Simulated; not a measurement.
Values are calculated unless marked as measured or tabulated.
Species: Bk3+. Configuration: [Rn] 5f8. Code: a radial shooting solver on a logarithmic mesh with Libxc functionals. Model: scalar-relativistic Kohn-Sham, PBE, spin-unpolarised, spherical densities, point nucleus.

Unscreened Slater integrals over Kohn-Sham orbitals (cm^-1).

| integral | value |
|---|---|
| F0(5f,5f) | 172470 |
| F2(5f,5f) | 85391 |
| F4(5f,5f) | 55623 |
| F6(5f,5f) | 40786 |
| F0(5f,6p) | 137260 |
| F2(5f,6p) | 60813 |
| G2(5f,6p) | 39944 |
| G4(5f,6p) | 29519 |
| F0(5f,6s) | 158320 |
| G3(5f,6s) | 49821 |
| F0(5f,5d) | 201440 |
| F2(5f,5d) | 95749 |
| F4(5f,5d) | 61792 |
| G1(5f,5d) | 114120 |
| G3(5f,5d) | 70556 |
| G5(5f,5d) | 50378 |
| F0(6p,6p) | 121680 |
| F2(6p,6p) | 66749 |
| F0(6p,6s) | 133110 |
| G1(6p,6s) | 82086 |
| F0(6p,5d) | 148590 |
| F2(6p,5d) | 48962 |
| G1(6p,5d) | 13952 |
| G3(6p,5d) | 13408 |
| F0(6s,6s) | 150350 |
| F0(6s,5d) | 177020 |
| G2(6s,5d) | 30400 |
| F0(5d,5d) | 250340 |
| F2(5d,5d) | 132490 |
| F4(5d,5d) | 90395 |

Derived for the open shells (J is the average intra-shell exchange parameter used in DFT+U). 5f: F4/F2 = 0.651, F6/F2 = 0.478, J = (286 F2 + 195 F4 + 250 F6)/6435 = 7065 cm^-1.

Cost: the calculation behind this took 0.22 s of wall time on one thread (processor not recorded).
